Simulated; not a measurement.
Results of a calculation; reference values are marked as such.
The curium ion Cm7+, 89 electrons, occupied as [Hg] 5f5 6p4 (the NIST ground configuration).

Level of theory: scalar-relativistic Kohn-Sham, PBE, spin-polarised, spherical densities, point nucleus; open shells are filled with parallel spins first (spin-orbit coupling, left out, can overturn this in heavy ions) (a radial shooting solver on a logarithmic mesh with Libxc functionals).

Energy parts (hartree):
total: -31214.3893
kinetic: 37505.0214
electron-nucleus: -79434.9854
Hartree: 11222.5368
exchange-correlation: -506.9621

Orbitals (lengths in bohr, moments of r in powers of bohr):
\begin{tabular}{lrrr}
orbital & occ. & eigenvalue (hartree) & <r> \\ \hline
1s up & 1 & -4743.573 & 0.01277 \\
1s down & 1 & -4743.569 & 0.01277 \\
2s up & 1 & -904.5261 & 0.05363 \\
2s down & 1 & -904.5232 & 0.05363 \\
2p up & 3 & -739.3167 & 0.05065 \\
2p down & 3 & -739.3127 & 0.05065 \\
3s up & 1 & -234.1687 & 0.1385 \\
3s down & 1 & -234.1396 & 0.1385 \\
3p up & 3 & -188.8174 & 0.1439 \\
3p down & 3 & -188.7866 & 0.1439 \\
3d up & 5 & -152.2796 & 0.1312 \\
3d down & 5 & -152.2550 & 0.1312 \\
4s up & 1 & -63.78531 & 0.2986 \\
4s down & 1 & -63.76435 & 0.2986 \\
4p up & 3 & -49.00797 & 0.3237 \\
4p down & 3 & -48.98980 & 0.3237 \\
4d up & 5 & -35.11244 & 0.3350 \\
4d down & 5 & -35.09225 & 0.3350 \\
4f up & 7 & -20.71652 & 0.3274 \\
4f down & 7 & -20.68656 & 0.3272 \\
5s up & 1 & -17.18517 & 0.6125 \\
5s down & 1 & -17.09140 & 0.6111 \\
5p up & 3 & -12.51901 & 0.6910 \\
5p down & 3 & -12.40072 & 0.6888 \\
5d up & 5 & -7.85161 & 0.7978 \\
5d down & 5 & -7.70779 & 0.7940 \\
6s up & 1 & -5.24503 & 1.275 \\
6s down & 1 & -5.05846 & 1.279 \\
6p up & 3 & -3.95850 & 1.495 \\
6p down & 1 & -3.79025 & 1.513 \\
5f up & 5 & -3.51541 & 1.066 \\
5f down & 0 & -3.34307 & 1.065 \\
\end{tabular}

The highest occupied level is 5f up at -95.659 eV. For comparison, the ionisation energy in NIST's Atomic Spectra Database is 112 eV (theoretical). In exact Kohn-Sham theory the highest level is minus the ionisation energy, but local and semilocal functionals leave it too shallow, through self-interaction and a potential that decays too fast; potentials with the right tail come closer. Spin moment in Bohr magnetons: 7. Summed over all electrons, <r^2> = 35.80 bohr^2, which gives a Langevin (diamagnetic) susceptibility term of -28.4 x 10^-6 cm^3/mol. The density falls to 0.001 e/bohr^3 at r = 2.94 bohr.

Timing: the run behind this needed 0.46 s of wall time on one thread (processor not recorded).
